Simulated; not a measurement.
The numbers below are computed, except where a source is named.
The cadmium ion Cd+, 47 electrons, occupied as [Kr] 4d10 5s1.

Level of theory: Dirac Kohn-Sham, XLYP, spin-unpolarised, spherical densities, point nucleus (a radial shooting solver on a logarithmic mesh with Libxc functionals).

Energy parts (hartree):
part                        energy
total                  -5596.81198
kinetic                 5869.39133
electron-nucleus      -13562.97969
Hartree                 2252.37415
exchange-correlation    -155.59776

Orbitals (lengths in bohr, moments of r in powers of bohr; <r^-3> diverges for s and p1/2):
orbital  occ.  eigenvalue (hartree)  <r^-3>  small-component weight
1s1/2       2             -974.7885       -                3.10e-02
2s1/2       2             -144.9522       -                6.51e-03
2p1/2       2             -134.9730       -                6.53e-03
2p3/2       4             -127.8952    3753                6.25e-03
3s1/2       2             -27.27034       -                1.85e-03
3p1/2       2             -23.27179       -                1.79e-03
3p3/2       4             -22.00813   681.8                1.72e-03
3d3/2       4             -14.92963   105.6                1.60e-03
3d5/2       6             -14.67283   99.11                1.58e-03
4s1/2       2              -4.21129       -                4.79e-04
4p1/2       2              -2.92916       -                4.19e-04
4p3/2       4              -2.71422   115.8                3.97e-04
4d3/2       4              -0.76540   11.00                2.46e-04
4d5/2       6              -0.73945   10.17                2.40e-04
5s1/2       1              -0.48494       -                5.47e-05

The highest occupied level is 5s1/2 at -13.196 eV. The density falls to 0.001 e/bohr^3 at r = 3.88 bohr. For comparison, the ionisation energy in NIST's Atomic Spectra Database is 16.908 eV (measured). In exact Kohn-Sham theory the highest level is minus the ionisation energy, but local and semilocal functionals leave it too shallow, through self-interaction and a potential that decays too fast; potentials with the right tail come closer. Summed over all electrons, <r^2> = 38.53 bohr^2, which gives a Langevin (diamagnetic) susceptibility term of -30.5 x 10^-6 cm^3/mol.

Beside tabulated values, note that spin-unpolarised runs miss the spin-polarisation part of the exchange energy of open shells.

Time and hardware: the calculation behind this took 0.16 s (wall time) on one thread (processor not recorded).
